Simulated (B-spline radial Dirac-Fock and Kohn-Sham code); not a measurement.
# Form factor and incoherent scattering function of Pu³⁸⁺

System: Pu³⁸⁺, configuration [Kr] 4d10 4f10.

Model: Dirac-Fock densities. Program: an atomic code on a B-spline grid. f₀ is the Fourier transform of the spherical electron density, S the Waller-Hartree incoherent function, and s = sin θ/λ. The electron scattering factor follows from the Mott-Bethe formula f_e = 0.023934 Å⁻¹·(Z − f₀)/s².

| s (Å⁻¹) | f₀ | S | f_e (Å) |
| --- | --- | --- | --- |
| 0 | 56.000 | 0.000 | – |
| 0.08 | 55.826 | 0.124 | 142.758 |
| 0.1 | 55.729 | 0.194 | 91.598 |
| 0.11 | 55.672 | 0.234 | 75.813 |
| 0.13 | 55.543 | 0.326 | 54.464 |
| 0.16 | 55.309 | 0.492 | 36.173 |
| 0.18 | 55.128 | 0.621 | 28.715 |
| 0.21 | 54.818 | 0.841 | 21.265 |
| 0.25 | 54.336 | 1.181 | 15.189 |
| 0.29 | 53.778 | 1.572 | 11.447 |
| 0.34 | 52.979 | 2.129 | 8.493 |
| 0.4 | 51.882 | 2.885 | 6.300 |
| 0.46 | 50.651 | 3.726 | 4.903 |
| 0.54 | 48.828 | 4.952 | 3.708 |
| 0.63 | 46.578 | 6.438 | 2.860 |
| 0.73 | 43.907 | 8.169 | 2.250 |
| 0.86 | 40.298 | 10.460 | 1.738 |
| 1 | 36.419 | 12.887 | 1.378 |
| 1.16 | 32.216 | 15.526 | 1.099 |
| 1.36 | 27.567 | 18.567 | 0.860 |
| 1.59 | 23.251 | 21.723 | 0.670 |
| 1.85 | 19.676 | 24.935 | 0.520 |
| 2.16 | 16.838 | 28.373 | 0.396 |

f₀ starts at the number of electrons, 56, and has fallen to half at s ≈ 1.34 Å⁻¹. The sum of ⟨r²⟩ over the electrons is 3.694 bohr². For an ion f_e diverges as s goes to zero, because of the net charge.

Values without a named source are computed, but for edge energies of neutral atoms, which are taken from tables.
